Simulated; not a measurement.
C2H4Cl2Si, SMILES `Cl[Si]1(Cl)CC1`, relaxed with RKS PBE0-D4/def2-TZVP from a PBE-D4/def2-SVP geometry. The force threshold is 0.005 eV/Å; the program also tests the step.

Charge 0, multiplicity 1.

Start:

```xyz
9

Cl    1.012   -0.554   -2.515
Si   -0.233   -0.456   -0.874
Cl   -2.017   -1.424   -1.248
C     0.459   -0.388    0.830
C    -0.162    0.973    0.284
H    -0.083   -0.870    1.662
H     1.553   -0.397    0.978
H     0.554    1.794    0.100
H    -1.083    1.321    0.783
```

Question: How much energy does the relaxation release, and in how many steps? (Best estimate.)

Answer: the program gave: 5.82 kJ/mol, in 5 steps, 1 of them rejected.

Question: Which bonds change most? (An estimate is asked.)

Answer: the program gave: Cl1–Si2 from 2.063 to 2.031 Å; Si2–Cl3 from 2.063 to 2.031 Å; Si2–C5 from 1.841 to 1.813 Å; Si2–C4 from 1.840 to 1.813 Å.

Question: Give the relaxed structure. (Estimate.)

Answer: The calculation gave: 
```xyz
9

Cl    0.993   -0.545   -2.480
Si   -0.230   -0.451   -0.861
Cl   -1.985   -1.403   -1.235
C     0.455   -0.393    0.816
C    -0.164    0.963    0.271
H    -0.082   -0.850    1.642
H     1.529   -0.386    0.968
H     0.548    1.765    0.103
H    -1.064    1.301    0.776
```

Wall times of runs on this molecule (9 atoms): PBE0-D4/def2-SVP single point, 1.2 s; PBE0-D4/def2-TZVP relaxation, 29 s; PBE0-D4/def2-TZVP vibrational analysis, 2.7 min. They ran on 4 threads of Arm Neoverse V1. The hosts were shared, so the times are rough. The program was a development build.
